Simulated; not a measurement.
Program: an electronic-structure code.

The input (input.yaml):

```yaml
crystal:
  periodic: [false, false, false]
  atoms:
    - { symbol: Sn, position_ang: [0.28257, 0.0, 0.199959] }
    - { symbol: H, position_ang: [0.288292, 0.0, 1.903676] }
    - { symbol: H, position_ang: [1.89086, 0.0, -0.362257] }
    - { symbol: H, position_ang: [-0.521111, 1.390569, -0.36844] }
    - { symbol: H, position_ang: [-0.521111, -1.390569, -0.36844] }
basis:
  gaussian: { orbitals: def2-TZVP }
hamiltonian:
  xc: pbe0
  dispersion: d4
neb:
  order_check: false
  images: 0
  f_tol: 0.05
  max_iterations: 8
  final_atoms:
    - { symbol: Sn, position_ang: [-0.40883151, 0.0, -0.68185853] }
    - { symbol: H, position_ang: [2.63604847, 0.0, 2.42057758] }
    - { symbol: H, position_ang: [2.21007703, 0.0, 1.80761782] }
    - { symbol: H, position_ang: [-1.508897, 1.257626, -1.27091944] }
    - { symbol: H, position_ang: [-1.508897, -1.257626, -1.27091944] }
  initial_path:
    images:
      - { positions_ang: [[0.28257, 0.0, 0.199959], [0.288292, 0.0, 1.903676], [1.89086, 0.0, -0.362257], [-0.521111, 1.390569, -0.36844], [-0.521111, -1.390569, -0.36844]] }
      - { positions_ang: [[0.21192711, 0.0, 0.1499697], [0.52562152, 0.0, 1.80123004], [1.87337091, 0.0, -0.10434584], [-0.59570977, 1.39787675, -0.42117795], [-0.59570977, -1.39787675, -0.42117795]] }
      - { positions_ang: [[0.14128422, 0.0, 0.09998041], [0.76295104, 0.0, 1.69878408], [1.85588183, 0.0, 0.15356531], [-0.67030854, 1.4051845, -0.4739159], [-0.67030854, -1.4051845, -0.4739159]] }
      - { positions_ang: [[0.07064133, 0.0, 0.04999111], [1.00028056, 0.0, 1.59633813], [1.83839274, 0.0, 0.41147647], [-0.74490731, 1.41249225, -0.52665385], [-0.74490731, -1.41249225, -0.52665385]] }
      - { positions_ang: [[-1.57e-06, 0.0, 1.81e-06], [1.23761008, 0.0, 1.49389217], [1.82090365, 0.0, 0.66938762], [-0.81950608, 1.4198, -0.5793918], [-0.81950608, -1.4198, -0.5793918]] }
      - { positions_ang: [[-0.10220905, 0.0, -0.17046327], [1.58721967, 0.0, 1.72556352], [1.918197, 0.0, 0.95394517], [-0.99185381, 1.3792565, -0.75227371], [-0.99185381, -1.3792565, -0.75227371]] }
      - { positions_ang: [[-0.20441654, 0.0, -0.34092836], [1.93682927, 0.0, 1.95723487], [2.01549034, 0.0, 1.23850272], [-1.16420154, 1.338713, -0.92515562], [-1.16420154, -1.338713, -0.92515562]] }
      - { positions_ang: [[-0.30662402, 0.0, -0.51139344], [2.28643887, 0.0, 2.18890623], [2.11278369, 0.0, 1.52306027], [-1.33654927, 1.2981695, -1.09803753], [-1.33654927, -1.2981695, -1.09803753]] }
      - { positions_ang: [[-0.40883151, 0.0, -0.68185853], [2.63604847, 0.0, 2.42057758], [2.21007703, 0.0, 1.80761782], [-1.508897, 1.257626, -1.27091944], [-1.508897, -1.257626, -1.27091944]] }
```

Launched with:

```bash
$ dft run input.yaml --threads 1 --pin off --max-ram 2048MiB --backend cpu --events-out ev --progress --plain --runs-dir out
```

**Question.** Does this input run?

**Answer.** The program refused the input.

```
Error: 2 input errors — fix all and re-run
  1. invalid value for `neb.images`: must be ≥ 1; got 0
  2. invalid value for `neb.initial_path`: its number of entries is 9 where neb.images is 0 — a listed band holds both endpoints and every movable image in path order, neb.images + 2 = 2 entries, and is never re-spaced: set neb.images to 7, or list 2 entries
```

The PBE0-D4/def2-TZVP path search behind this (5 atoms in its input) lasted 0.02 s of wall time on one thread of Arm Neoverse V2. The host was shared with other jobs. The program was a development build.
